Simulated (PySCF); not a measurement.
Isomers of C7H12, from PBE0-D3(BJ)/def2-SVP geometry optimisation, gas phase in PySCF. One conformer each, no zero-point energy, no frequencies.

Question: Which is lowest in electronic energy at this level?
A. `[CH2:1]1[CH2:2][CH2:3][C:4]2([CH2:5]1)[CH2:6][CH2:7]2` with C5–C1–C2–C3 42°, C1–C2–C3–C4 -34°, C2–C3–C4–C5 13°, C3–C4–C5–C1 13°: A = 5091, B = 2201, C = 1862 MHz, dipole 0.23 D
B. `[CH:1]#[C:2][CH2:3][CH2:4][CH:5]([CH3:6])[CH3:7]` with C2–C3–C4–C5 57°, C3–C4–C5–C6 -177° (5-methyl-1-hexyne): A = 4360, B = 1425, C = 1397 MHz, dipole 0.59 D
C. `C1[C@H]2C[C@H](CC2)C1`: A = 3726, B = 3234, C = 2796 MHz, dipole 0.07 D
D. `[CH3:1][CH:2]=[C:3]1[CH2:4][CH2:5][CH2:6][CH2:7]1` with C2–C3–C4–C5 163°, C3–C4–C5–C6 34°, C4–C5–C6–C7 -40°, C5–C6–C7–C3 30°: A = 5770, B = 1748, C = 1422 MHz, dipole 0.22 D

Answer: C. That is `C1C[C@H]2CC[C@@H]1C2`, 13.5 kcal/mol below the next.

```csv
SMILES,mapped SMILES,E (Eh),relative (kcal/mol),relative (kJ/mol),dipole (D)
C1C[C@H]2CC[C@@H]1C2,[CH2:1]1[CH2:2][C@H:3]2[CH2:4][CH2:5][C@@H:6]1[CH2:7]2,-273.46398,0.0,0.0,0.07
CC=C1CCCC1,[CH3:1][CH:2]=[C:3]1[CH2:4][CH2:5][CH2:6][CH2:7]1,-273.44246,13.5,56.5,0.22
C1CCC2(C1)CC2,[CH2:1]1[CH2:2][CH2:3][C:4]2([CH2:5]1)[CH2:6][CH2:7]2,-273.43418,18.7,78.2,0.23
C#CCCC(C)C,[CH:1]#[C:2][CH2:3][CH2:4][CH:5]([CH3:6])[CH3:7],-273.38285,50.9,213.0,0.59
```

As drawn, the highest has a C≡C bond, which the lowest lacks.

Timing: 4 timed runs behind this (PBE0-D3(BJ)/def2-SVP geometry optimisation; inputs of 19 atoms) took 36 to 49 s of wall time each, on one thread of Intel Xeon 6975P-C (where recorded). Some hosts were shared, so the times are rough.
